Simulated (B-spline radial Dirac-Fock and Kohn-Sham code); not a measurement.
**How the binding energies of Md add up**

System: the free mendelevium atom, [Rn] 5f11 6d2 7s2 (not the ground configuration); nuclear rms radius 5.8921 fm (A = 258).

Calculated with a radial atomic solver, using Dirac-Fock energy differences between relaxed states, corrected for Breit and QED terms. Correlation and solid-state effects are left out. Energies are counted from the vacuum level. Subshells whose hole state is unreliable or did not converge are left out.

All terms are in eV, carry their sign (relaxation lowers the binding energy) and add up to the binding energy; ⟨r⟩ is the mean radius of the orbital in the initial state.

```
  subshell  −ε (Koopmans)  relaxation    Breit  self-energy  vacuum polarisation  binding energy  ⟨r⟩ (bohr)
    K (1s)       146683.6     -117.61  -668.93      -505.10               146.17        145538.2       0.012
   L1 (2s)        28636.7      -71.59   -87.45       -88.46                25.15         28414.3       0.049
L2 (2p1/2)        27686.5      -78.23  -145.15       -12.38                 4.19         27455.0       0.039
L3 (2p3/2)        21522.5      -69.93   -71.02        -8.25                -0.70         21372.6       0.050
   M1 (3s)         7539.9      -42.57   -18.04       -20.78                 5.98          7464.5       0.127
M2 (3p1/2)         7103.9      -44.47   -30.24        -3.48                 1.11          7026.9       0.119
M3 (3p3/2)         5636.7      -39.88   -13.82        -2.29                -0.22          5580.5       0.139
M4 (3d3/2)         4965.4      -44.00   -12.87         1.19                -0.25          4909.4       0.120
M5 (3d5/2)         4687.6      -42.58    -8.55         0.52                -0.23          4636.8       0.126
   N1 (4s)         2078.7      -22.30    -4.39        -5.72                 1.66          2048.0       0.274
N2 (4p1/2)         1874.8      -22.61    -7.48        -0.85                 0.30          1844.2       0.271
N3 (4p3/2)         1470.2      -20.17    -2.90        -0.54                -0.08          1446.5       0.309
N4 (4d3/2)         1150.4      -20.67    -2.33         0.37                -0.08          1127.7       0.303
N5 (4d5/2)         1078.6      -20.00    -1.25         0.20                -0.08          1057.5       0.314
   O1 (5s)          505.9      -10.92    -1.05        -1.52                 0.44           492.9       0.560
O2 (5p1/2)          419.1      -10.61    -1.76        -0.18                 0.07           406.6       0.577
O3 (5p3/2)          314.2       -9.14    -0.55        -0.10                -0.03           304.4       0.655
O4 (5d3/2)          185.0       -8.29    -0.32         0.12                -0.03           176.4       0.715
O5 (5d5/2)          168.9       -7.87    -0.09         0.08                -0.03           161.0       0.742
 O6,7 (5f)          24.06       -5.51     0.15         0.07                -0.02           18.75       1.015
   P1 (6s)          82.97       -3.65    -0.19        -0.31                 0.09           78.91       1.225
P2 (6p1/2)          53.76       -3.29    -0.28        -0.01                 0.01           50.18       1.344
P3 (6p3/2)          34.92       -2.42    -0.05         0.01                -0.01           32.45       1.604
 P4,5 (6d)           5.66       -0.82     0.01         0.02                -0.01            4.86       2.826
   Q1 (7s)           6.98       -0.38    -0.01        -0.03                 0.01            6.58       3.618
```

For the deepest level, K (1s), the Breit terms make up -0.460 % of the binding energy, QED -0.247 % and orbital relaxation -0.081 %.

Spin-orbit splittings: 2p 6082.3 eV, 3p 1446.3 eV, 3d 272.7 eV, 4p 397.7 eV, 4d 70.22 eV, 5p 102.3 eV, 5d 15.40 eV.
